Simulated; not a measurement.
**Ligand exchange: GeH2(CH3)I + SiH3I → GeH2I2 + SiH3(CH3)**

Species: GeH2(CH3)I, singlet; SiH3I `[SiH3]I`, singlet; GeH2I2 `[I][GeH2][I]`, singlet; SiH3(CH3) (methylsilane), singlet. The partners trade CH3 for I: Ge–CH3 and Si–I bonds give way to Ge–I and Si–CH3.

Shapes, held fixed at every level: PBE0-D4/def2-TZVP. Programs: an electronic-structure code. The zero-point and thermal change to 298 K, harmonic and unscaled (PBE0-D4/def2-TZVP), is -0.3 kJ/mol.

```tsv
level	kind	ΔH(298 K) (kJ/mol)	less CCSD(T)/def2-TZVPP	core time (sum over the molecules)
HF/def2-SVP	Hartree–Fock	-3.7	-3.3	–
SPW92/def2-TZVPP	LDA	-5.3	-4.9	30 s
PBE-D4/def2-TZVPP	GGA	-7.2	-6.8	50 s
r2SCAN-D4/def2-TZVPP	meta-GGA	-5.2	-4.8	81 s
B3LYP-D4/def2-TZVPP	global hybrid	-9.3	-8.9	92 s
BHLYP-D4/def2-TZVPP	global hybrid	-8.1	-7.7	74 s
PBE0-D4/def2-TZVPP	global hybrid	-5.1	-4.7	66 s
CCSD(T)/def2-TZVPP	coupled cluster or CI	-0.4	0.0	11 min
```

The highest level, CCSD(T)/def2-TZVPP, gives ΔH(298 K) = -0.4 kJ/mol; the levels span -9.3 to -0.4. That is about zero within the method's error. The column of differences is taken from that level and isn't an error. No measured value is set beside it here. For atoms past krypton def2 sets carry core potentials with scalar relativity. Relativity is left out for Ge. Outer-core shells of Ge, I are correlated, in sets that cover them unevenly. CCSD(T)/def2-TZVPP lies outside the range of all other levels here, so it shouldn't be taken on trust. Core time is wall time times threads, on shared x86 and Arm servers, and rough.

Cost: 36 timed runs behind this (inputs of 5 to 8 atoms) took 0.35 to 96 s of wall time each (median 1.8 s), on 2 to 4 threads of various AMD EPYC, Arm Neoverse and Intel Xeon processors (where recorded). Of these: PBE-D4/def2-TZVPP single point (4 runs), 0.75 to 9.6 s each; PBE0-D4/def2-TZVP vibrational analysis (4 runs), 18 to 96 s each. This isn't a like-for-like benchmark. Some hosts were shared, and the program was a development build.
